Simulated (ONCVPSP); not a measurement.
mendelevium (Md), ONCV: configuration errors across variants

- Element: mendelevium
- Generator: ONCVPSP 4.0.1
- Type: optimised norm-conserving Vanderbilt (ONCV)
- Functional: LDA (Perdew-Zunger)
- Relativity: scalar-relativistic
- Frozen core: [Xe] 4f14 5d10
- Valence charge: 23
- Reference configuration: 5f13 6s2 6p6 7s2
- Partial waves: 6s+7s: rc 2.20 bohr, ncon 4, nbas 7, qcut 4.3 1/bohr, 2 projectors; 6p: rc 2.05 bohr, ncon 4, nbas 7, qcut 8.5 1/bohr, 2 projectors, debl 3.3 Ha; d scattering state at 0.04 Ha: rc 2.30 bohr, ncon 3, nbas 6, qcut 3.8 1/bohr, 2 projectors, debl 1.1 Ha; 5f: rc 1.25 bohr, ncon 4, nbas 8, qcut 11.2 1/bohr, 2 projectors, debl 3.7 Ha
- Local potential: polynomial inside 1.15 bohr (lpopt 5, dvloc0 1 Ha)
- Core correction: Teter function, fcfact 4.25, rcfact 1.05

In the d channel the program set the typed energies aside and used 0.050, 1.150 Ha.

All-electron excitation energies from the reference (eV): (1) 5f13 6s2 6p6 7s1 7.089; (2) 5f13 6s2 6p6 7s0 20.141; (3) 5f12 6s2 6p6 7s0 48.362; (4) 5f13 6s2 6p6 7s0 7p1 11.884.

A true bound ghost makes a file unfit for plane-wave use even where its test errors are small: the radial tests pick states by their node count and pass the ghost by.

Errors AE − PS in meV (a dash: test not solved or not reliable):

```tsv
change	(1)	(2)	(3)	(4)	bound ghosts	GHOST(+) flags above zero
base	-5.4	-15	-7.4	-10	s	p, d
core correction Teter function, fcfact 4.25, rcfact 1	-5.4	-15	-7.1	-10	s	p, d
core correction Teter function, fcfact 4.25, rcfact 1.08	-5.4	-15	-7.6	-10	s	p, d
core correction Teter function, fcfact 4.25, rcfact 1.24	-5.4	-15	-8.9	-10	s	p, d
core correction Teter function, fcfact 4.25, rcfact 1.36	-5.4	-15	-10	-11	s	p, d
core correction Teter function, fcfact 4.25, rcfact 1.48	-5.4	-16	-12	-11	s	p, d
core correction Teter function, fcfact 4.25, rcfact 1.74	-5.6	-17	-24	-12	s	p, d
core correction Teter function, fcfact 4.25, rcfact 1.92	-6.0	-21	-48	-15	s	p, d
core correction Teter function, fcfact 4.25, rcfact 2	-6.4	-25	-68	-17	s	p, d
```

Question: Give the same row for: core correction Teter function, fcfact 4.25, rcfact 1.6.

Answer: -5.5, -16, -15, -11; bound ghosts: s; GHOST(+) flags above zero: p, d.

Run times: 9 timed runs behind this took 6.4 to 6.5 s of wall time each (median 6.5 s), on one thread (processor not recorded).
